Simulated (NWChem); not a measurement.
System: B₂H₆; SMILES of its parts B.B

Input file for NWChem:

```
start job
memory heap 200 mb stack 900 mb global 1100 mb
geometry units angstroms noautosym nocenter noautoz
  B      0.000000     0.881162     0.000000
  B      0.000000    -0.881162     0.000000
  H      0.000000     0.000000     0.993682
  H      1.051262     1.467041     0.000000
  H     -1.051262     1.467041     0.000000
  H      0.000000     0.000000    -0.993682
  H      1.051262    -1.467041     0.000000
  H     -1.051262    -1.467041     0.000000
end
basis spherical
  B library 6-311g**
  H library 6-311g**
end
dft
  xc b3lyp
  iterations 150
end
property
  shielding 3 1 3 4
  efieldgrad
end
task dft property
```

Structure relaxed at the PBE0/def2-SVP level. B3LYP is NWChem's, with the RPA form of VWN correlation.

GIAO values for the isolated, static molecule; σ is the absolute isotropic shielding, δ = σ(reference) − σ with the isolated reference molecule computed at the same levels (11B: boron trifluoride, 1H: tetramethylsilane).

Atoms are numbered as in the input.

**Question.** Give the results of this calculation. (B3LYP/6-311G** (spherical d), GIAO.) Quantities: δ B1 (ppm); δ H3 (ppm); δ H4 (ppm).

**Answer.** 
```yaml
"δ B1 (ppm)": 9.3
"δ H3 (ppm)": -0.33
"δ H4 (ppm)": 4.67
```
